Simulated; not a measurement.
A made-up structure of CH₄BNS, singlet:

```xyz
8
angstrom
B -0.4818 0.2897 -0.7126
C 0.7339 0.3331 0.2455
N 1.6343 0.3261 0.9683
S -1.1778 -1.4779 -0.5108
H 2.0178 -0.2477 0.2173
H -0.0271 0.4211 -1.8244
H 2.3919 0.2049 1.6032
H -1.8465 -1.2845 0.6368
```

It is relaxed with PBE-D4/def2-SVP and then PBE0-D4/def2-TZVP. Atoms count as bonded within 1.22 times the sum of their covalent radii (H–H: 0.88 Å). The end point is not checked to be a true minimum.

**Question.** Does its bonding change? (A judgement: the text doesn't fix the answer.)

**Answer.** Computed: No: no bond forms or breaks.

Where it ends: The first stage lowers the energy by 4.76 eV in 19 steps. It ends as CH₄BNS ([NH2][C][BH][SH]):
B1  (-0.326, 0.009, -0.784)
C2  (0.734, 0.175, 0.136)
N3  (1.814, 0.132, 0.802)
S4  (-1.796, -1.048, -0.554)
H5  (2.562, -0.533, 0.607)
H6  (-0.287, 0.671, -1.779)
H7  (2.008, 0.764, 1.574)
H8  (-1.464, -1.606, 0.621)
(Å)

Labels in which every atom is bracketed show which atoms are joined, not bond orders.

For scale, one of the runs: PBE0-D4/def2-TZVP relaxation, 154 basis functions, launched by `dft run in.yaml --threads 2 --pin off --events-out ev --progress --plain --max-ram 4352MiB`. The run took about 34 s on 2 CPU threads of an Arm Neoverse V2 (shared host).
